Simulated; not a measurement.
Species: Fe. Configuration: [Ar] 3d6 4s2. Method: Dirac Kohn-Sham, PBE, spin-unpolarised, spherical densities, finite nucleus; open shells fill j = l - 1/2 first; Fermi nuclear charge, rms radius 3.7377 fm; computed with a radial shooting solver on a logarithmic mesh with Libxc functionals.

Spin-orbit splittings of the eigenvalues, e(l+1/2) - e(l-1/2), with zeta = 2 splitting/(2l+1) and mean radii in bohr:

\begin{tabular}{lrrrrr}
shell & occ. & splitting (eV) & zeta (eV) & <r> j=l-1/2 & <r> j=l+1/2 \\ \hline
2p & 6 & 12.48 & 8.320 & 0.2334 & 0.2365 \\
3p & 6 & 1.542 & 1.028 & 0.8515 & 0.8609 \\
3d & 6 & 0.1518 & 0.06073 & 1.138 & 1.145 \\
4p & 0 & 0.04335 & 0.02890 & 4.435 & 4.492 \\
\end{tabular}

Cost: the run behind this needed 0.16 s (wall time) on one thread (processor not recorded).
